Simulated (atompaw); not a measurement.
Pseudopotential generation for Cr (Z = 24): PAW (atompaw), PBEsol, scalar-relativistic.

| Item | Value |
| --- | --- |
| Element | Cr |
| Generator | atompaw 4.2.0.5 |
| Type | PAW |
| Functional | PBEsol |
| Relativity | scalar-relativistic |
| Frozen core | [Ar] |
| Valence charge | 6 |
| Reference configuration | 3d5 4s0 4p1 |
| Partial waves | 4s (bound, empty): rc 2.80 bohr; 4s channel at 1.75 Ry: rc 3.00 bohr; 4p (bound): rc 3.00 bohr; 4p channel at 3 Ry: rc 3.00 bohr; 3d (bound): rc 1.15 bohr; 3d channel at 0.2 Ry: rc 1.15 bohr |
| Local potential | troulliermartins scheme with l = 3 at 0 Ry, radius 2.15 bohr |
| Core correction | smooth core density matched at 2.65 bohr |
| Augmentation charge | sinc compensation charge, radius 2.20 bohr; PAW radius 3.00 bohr; waves and projectors: custom rrkj gramschmidtortho |

All-electron outer shells of the reference configuration (PBEsol, scalar-relativistic, ld1.x):

| shell | level (eV) | outermost node (bohr) | outermost maximum (bohr) |
| --- | --- | --- | --- |
| 3s | -75.17 | 0.36 | 0.78 |
| 3p | -46.75 | 0.33 | 0.80 |
| 4s | -4.95 | 1.12 | 2.71 |
| 3d | -4.28 | – | 0.84 |
| 4p | -1.73 | 1.24 | 3.80 |

Estimate the cutoffs (Ry, on a coarse ladder) from which the occupation-weighted sum of valence levels, in a spherical-Bessel basis at the reference potential, stays within 10 and 1 mRy of its value at 400 Ry.

80 Ry and 140 Ry.

Does the potential have ghost states?

No extra level below or beside the all-electron valence levels (s, p, d, f tested).

Is the overlap operator S = 1 + Σ q|β⟩⟨β| positive definite (Bessel basis up to 400 Ry)?

Yes: its lowest eigenvalue is 0.58 (s channel).

Which valence shell sets the plane-wave cutoff?

3d: its level needs 80 Ry to come within 1 mRy, against 6 Ry for 4p.

Timing: the atompaw run behind this needed 6 s of wall time on one thread (processor not recorded).
